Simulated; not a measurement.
```yaml
crystal:
  periodic: [false, false, false]
  atoms:
    - {symbol: C, position_ang: [0.697031, 6.662079, -0.002384]}
    - {symbol: C, position_ang: [-0.722188, 6.659374, -0.001573]}
    - {symbol: C, position_ang: [-1.440528, 5.461740, -0.001854]}
    - {symbol: C, position_ang: [-0.717027, 4.252080, -0.002610]}
    - {symbol: C, position_ang: [0.701568, 4.254694, -0.003253]}
    - {symbol: Xx, position_ang: [1.420181, 5.467315, -0.003275]}
    - {symbol: C, position_ang: [1.109005, 2.867313, -0.002927]}
    - {symbol: C, position_ang: [2.433268, 2.438131, -0.002326]}
    - {symbol: C, position_ang: [2.848009, 1.118443, -0.001277]}
    - {symbol: N, position_ang: [2.013114, 0.002964, -0.001093]}
    - {symbol: C, position_ang: [2.851727, -1.109605, -0.000080]}
    - {symbol: C, position_ang: [2.441237, -2.430624, -0.000822]}
    - {symbol: C, position_ang: [1.118032, -2.863215, -0.001836]}
    - {symbol: N, position_ang: [0.002280, -2.040855, -0.001356]}
    - {symbol: C, position_ang: [-1.110596, -2.867544, -0.001263]}
    - {symbol: C, position_ang: [-2.434928, -2.438630, 0.000590]}
    - {symbol: C, position_ang: [-2.849643, -1.118849, 0.001880]}
    - {symbol: N, position_ang: [-2.014621, -0.003539, 0.000340]}
    - {symbol: C, position_ang: [-2.852979, 1.109147, 0.001013]}
    - {symbol: C, position_ang: [-2.442590, 2.430202, -0.000506]}
    - {symbol: C, position_ang: [-1.119530, 2.863188, -0.002093]}
    - {symbol: N, position_ang: [-0.003830, 2.040700, -0.002475]}
    - {symbol: C, position_ang: [-4.248862, 0.699386, 0.003542]}
    - {symbol: C, position_ang: [-5.456085, 1.419067, 0.005297]}
    - {symbol: C, position_ang: [-6.656753, 0.696853, 0.008086]}
    - {symbol: C, position_ang: [-6.654741, -0.716973, 0.009226]}
    - {symbol: C, position_ang: [-5.452224, -1.436097, 0.007137]}
    - {symbol: C, position_ang: [-4.246824, -0.713330, 0.004338]}
    - {symbol: C, position_ang: [-0.702941, -4.254903, -0.002489]}
    - {symbol: C, position_ang: [-1.421319, -5.467604, -0.002937]}
    - {symbol: C, position_ang: [-0.698094, -6.662477, -0.003895]}
    - {symbol: C, position_ang: [0.720985, -6.659711, -0.004344]}
    - {symbol: C, position_ang: [1.439088, -5.461812, -0.003728]}
    - {symbol: C, position_ang: [0.715670, -4.252187, -0.002920]}
    - {symbol: C, position_ang: [4.247565, -0.699520, 0.001136]}
    - {symbol: C, position_ang: [5.454971, -1.419035, 0.002788]}
    - {symbol: C, position_ang: [6.655333, -0.696556, 0.003437]}
    - {symbol: C, position_ang: [6.653027, 0.717345, 0.002016]}
    - {symbol: C, position_ang: [5.450460, 1.436182, 0.000387]}
    - {symbol: C, position_ang: [4.245130, 0.713104, 0.000130]}
    - {symbol: H, position_ang: [1.232688, 7.623438, -0.002082]}
    - {symbol: H, position_ang: [-1.261407, 7.618742, -0.000819]}
    - {symbol: H, position_ang: [-2.541096, 5.469437, -0.001227]}
    - {symbol: H, position_ang: [2.520707, 5.479713, -0.003677]}
    - {symbol: H, position_ang: [3.212480, 3.211945, -0.002495]}
    - {symbol: H, position_ang: [3.222320, -3.202453, -0.000790]}
    - {symbol: H, position_ang: [-3.214045, -3.212526, 0.001262]}
    - {symbol: H, position_ang: [-3.223929, 3.201793, -0.000085]}
    - {symbol: H, position_ang: [-5.467443, 2.519648, 0.004702]}
    - {symbol: H, position_ang: [-7.616237, 1.235786, 0.009678]}
    - {symbol: H, position_ang: [-7.612716, -1.258543, 0.011373]}
    - {symbol: H, position_ang: [-5.460929, -2.536698, 0.007990]}
    - {symbol: H, position_ang: [-2.521832, -5.480949, -0.002576]}
    - {symbol: H, position_ang: [-1.234823, -7.623254, -0.004572]}
    - {symbol: H, position_ang: [1.261370, -7.618436, -0.005315]}
    - {symbol: H, position_ang: [2.539665, -5.470078, -0.004108]}
    - {symbol: H, position_ang: [5.465784, -2.519614, 0.003927]}
    - {symbol: H, position_ang: [7.615109, -1.234972, 0.004681]}
    - {symbol: H, position_ang: [7.611147, 1.258733, 0.002626]}
    - {symbol: H, position_ang: [5.458339, 2.536777, -0.000240]}
    - {symbol: Mn, position_ang: [-0.000535, -0.000333, -0.001180]}
basis:
  gaussian: {orbitals: ANO-RCC-VTZP, fitting: {mean_field: def2-universal-jkfit}}
magnetization: {spin_polarized: true, initial_magnetization: 3}
hamiltonian: {xc: {name: r2SCANh}, dispersion: d3bj}
scf: {omitted_lower_state_checks: [starts]}
output: {forces: true}
```

```sh
$ dft run in.yaml --threads 4 --pin off --events-out ev --progress --plain --max-ram 46080MiB --backend cuda --devices 0, --max-vram 37GiB
```

Q: Predict how the program answers.

A: The program refused the input. An element symbol is wrong.
```
Error: YAML parse error: error: line 9 column 16: `Xx` is not an element symbol (H … Og, case-exact)
 7 |     - {symbol: C, position_ang: [-0.717027, 4.252080, -0.002610]}
 8 |     - {symbol: C, position_ang: [0.701568, 4.254694, -0.003253]}
 9 |     - {symbol: Xx, position_ang: [1.420181, 5.467315, -0.003275]}
10 |     - {symbol: C, position_ang: [1.109005, 2.867313, -0.002927]}
11 |     - {symbol: C, position_ang: [2.433268, 2.438131, -0.002326]}
```

Cost: the run behind this (61 atoms in its input) lasted 0.05 s of wall time on one NVIDIA H100 GPU, with 4 threads of AMD EPYC 7R13. The host and GPU were shared, so the time is rough. The program was a development build.
